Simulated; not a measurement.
Nudged elastic band run: B9HN9Cl

The input (input.yaml):

```yaml
crystal:
  lattice:
    - [7.53, 0.0, 0.0]
    - [-3.765, 6.521171, 0.0]
    - [0.0, 0.0, 12.0]
  atoms:
    - { symbol: B, position: [-0.00631241, -0.01090648, 0.08207066] }
    - { symbol: "N", position: [0.21577529, 0.1001319, 0.08199173] }
    - { symbol: B, position: [-0.00594426, 0.32184008, 0.08273919] }
    - { symbol: "N", position: [0.21577813, 0.43342571, 0.08202147] }
    - { symbol: B, position: [-0.00591614, 0.65674497, 0.08272614] }
    - { symbol: "N", position: [0.21579625, 0.76683609, 0.08199116] }
    - { symbol: B, position: [0.32683321, -0.01089674, 0.08212812] }
    - { symbol: "N", position: [0.54908786, 0.10014523, 0.08225544] }
    - { symbol: B, position: [0.32682915, 0.32222776, 0.08210338] }
    - { symbol: "N", position: [0.54907455, 0.43341993, 0.08214339] }
    - { symbol: B, position: [0.32697269, 0.65571839, 0.08232496] }
    - { symbol: "N", position: [0.54910633, 0.766791, 0.08235361] }
    - { symbol: B, position: [0.66016663, -0.01107907, 0.08245185] }
    - { symbol: "N", position: [0.88247001, 0.10013491, 0.08211801] }
    - { symbol: B, position: [0.65923172, 0.32185744, 0.08286137] }
    - { symbol: "N", position: [0.88246876, 0.43348814, 0.08587615] }
    - { symbol: B, position: [0.66016796, 0.65571684, 0.08236167] }
    - { symbol: "N", position: [0.88246184, 0.76682949, 0.08198632] }
    - { symbol: Cl, position: [0.88116169, 0.42783889, 0.37081849] }
    - { symbol: H, position: [0.88153145, 0.43210323, 0.26217628] }
basis:
  ecutwfc: 420.0
kpoints:
  mp_grid: { grid: [2, 2, 1] }
hamiltonian:
  xc: pbe
  dispersion: d3bj
scf:
  occupations: { method: gaussian, width: 0.02 }
  lower_state_search: "off"
neb:
  images: 7
  f_tol: 0.05
  initial_path: idpp
  max_iterations: 23
  spring: 10.0
  final_atoms:
    - { symbol: B, position: [0.00335708, -0.00388145, 0.08424885] }
    - { symbol: "N", position: [0.23638986, 0.11263724, 0.10454744] }
    - { symbol: B, position: [0.0106308, 0.33533679, 0.07552456] }
    - { symbol: "N", position: [0.23348184, 0.44467119, 0.06552134] }
    - { symbol: B, position: [0.01063314, 0.66417453, 0.07552487] }
    - { symbol: "N", position: [0.23348499, 0.77769469, 0.06552928] }
    - { symbol: B, position: [0.35131908, -0.00405654, 0.07501312] }
    - { symbol: "N", position: [0.56648803, 0.10945243, 0.07191058] }
    - { symbol: B, position: [0.35131915, 0.34425797, 0.07499478] }
    - { symbol: "N", position: [0.56648728, 0.445915, 0.07188758] }
    - { symbol: B, position: [0.3456268, 0.66725415, 0.06234522] }
    - { symbol: "N", position: [0.5672891, 0.77808658, 0.06158238] }
    - { symbol: B, position: [0.67707821, -3.555e-05, 0.06847692] }
    - { symbol: "N", position: [0.90057466, 0.11103281, 0.07686973] }
    - { symbol: B, position: [0.67591489, 0.33240183, 0.10858184] }
    - { symbol: "N", position: [0.90223577, 0.44555748, 0.08235745] }
    - { symbol: B, position: [0.67707767, 0.66599622, 0.06846614] }
    - { symbol: "N", position: [0.90057486, 0.77842162, 0.07686767] }
    - { symbol: Cl, position: [0.64153093, 0.31525294, 0.27639672] }
    - { symbol: H, position: [0.25961709, 0.12427485, 0.19085348] }
  order_check: false
```

Run as:

```bash
$ dft run input.yaml --threads 1 --pin off --max-ram 3072MiB --backend cpu --events-out ev --progress --plain --runs-dir out
```

Output, in part (warnings, iteration lines):

```
NEB end point (image 0): max|allowed force component| = 2.672e-2 eV/Å (the criterion of neb.relax_end_points is 1.000e-2)
NEB end point (image 8): max|allowed force component| = 8.817e-3 eV/Å (the criterion of neb.relax_end_points is 1.000e-2)
NEB iter   1: max|band force component| = 3.803e0 eV/Å  barrier→ = 3.9524 eV  barrier← = 2.6463 eV  Δτ_max = 0.2000 Å  (68 SCF iters)
NEB iter   2: max|band force component| = 4.340e0 eV/Å  barrier→ = 2.8783 eV  barrier← = 1.5723 eV  Δτ_max = 0.2000 Å  (57 SCF iters)
NEB iter   3: max|band force component| = 3.461e0 eV/Å  barrier→ = 2.1721 eV  barrier← = 0.8661 eV  Δτ_max = 0.1022 Å  (55 SCF iters)
NEB iter   4: max|band force component| = 3.486e0 eV/Å  barrier→ = 1.7506 eV  barrier← = 0.4446 eV  Δτ_max = 0.2000 Å  (48 SCF iters)
NEB iter   5: max|band force component| = 3.132e0 eV/Å  barrier→ = 1.4266 eV  barrier← = 0.1206 eV  Δτ_max = 0.2000 Å  (49 SCF iters)
NEB iter   6: max|band force component| = 1.382e0 eV/Å  barrier→ = 1.3060 eV  barrier← = 0.0000 eV  Δτ_max = 0.2000 Å  (50 SCF iters)
NEB iter   7: max|band force component| = 5.425e-1 eV/Å  barrier→ = 1.3570 eV  barrier← = 0.0510 eV  Δτ_max = 0.2000 Å  (49 SCF iters)
NEB iter   8: max|band force component| = 2.203e0 eV/Å  barrier→ = 1.3207 eV  barrier← = 0.0146 eV  Δτ_max = 0.1028 Å  (48 SCF iters)
NEB iter   9: max|band force component| = 6.143e-1 eV/Å  barrier→ = 1.2954 eV  barrier← = -0.0106 eV  CI = image 7  Δτ_max = 0.2000 Å  (45 SCF iters)
NEB iter  10: max|band force component| = 1.218e0 eV/Å  barrier→ = 1.3922 eV  barrier← = 0.0862 eV  CI = image 7  Δτ_max = 0.1003 Å  (48 SCF iters)
NEB iter  11: max|band force component| = 9.480e-1 eV/Å  barrier→ = 1.3976 eV  barrier← = 0.0916 eV  CI = image 7  Δτ_max = 0.2000 Å  (45 SCF iters)
NEB iter  12: max|band force component| = 5.370e-1 eV/Å  barrier→ = 1.3912 eV  barrier← = 0.0852 eV  CI = image 7  Δτ_max = 0.2000 Å  (50 SCF iters)
NEB iter  13: max|band force component| = 4.063e0 eV/Å  barrier→ = 1.3801 eV  barrier← = 0.0741 eV  CI = image 7  Δτ_max = 0.1013 Å  (47 SCF iters)
NEB iter  14: max|band force component| = 5.040e-1 eV/Å  barrier→ = 1.3793 eV  barrier← = 0.0732 eV  CI = image 7  Δτ_max = 0.1932 Å  (47 SCF iters)
NEB iter  15: max|band force component| = 8.808e-1 eV/Å  barrier→ = 1.3787 eV  barrier← = 0.0727 eV  CI = image 7  Δτ_max = 0.1005 Å  (47 SCF iters)
NEB iter  16: max|band force component| = 1.579e-1 eV/Å  barrier→ = 1.3787 eV  barrier← = 0.0726 eV  CI = image 7  Δτ_max = 0.1347 Å  (45 SCF iters)
NEB iter  17: max|band force component| = 5.184e-2 eV/Å  barrier→ = 1.3786 eV  barrier← = 0.0726 eV  CI = image 7  Δτ_max = 0.0510 Å  (41 SCF iters)
NEB iter  18: max|band force component| = 3.227e-2 eV/Å  barrier→ = 1.3786 eV  barrier← = 0.0726 eV  CI = image 7  Δτ_max = 0.0000 Å  (36 SCF iters)
```

The forces met the threshold. The profile has 2 maxima (images 2, 7) with wells between them (image 3): this band takes more than one step, which may be the mechanism or a detour left from its start path. Neighbouring images differ by up to 1.3 eV, so the band resolves the path poorly. The order of the stationary point at the top wasn't checked. Limits of this set-up: slab without dipole correction.

Final band (atoms are numbered from 1 in the order of the input):

```
image  path coordinate (Å)  energy (eV)  Cl19–H20 (Å)  N2–H20 (Å)  B15–Cl19 (Å)
    0                 0.00         0.00          1.30        4.85          3.75
    1                 1.11         0.01          1.30        4.59          3.65
    2                 2.21         0.03          1.29        3.99          3.69
    3                 3.32         0.00          1.30        3.49          3.63
    4                 4.42         0.01          1.30        3.17          3.58
    5                 5.53         0.05          1.29        2.89          3.64
    6                 6.64         0.11          1.31        2.09          3.22
    7                 7.74         1.38          2.12        1.10          2.35
    8                 8.31         1.31          2.69        1.05          2.03
```

The run took 19 min on 1 thread of AMD EPYC 7R43 64-Core Processor (Zen 3), on a shared host, peak memory 1.2 GiB.
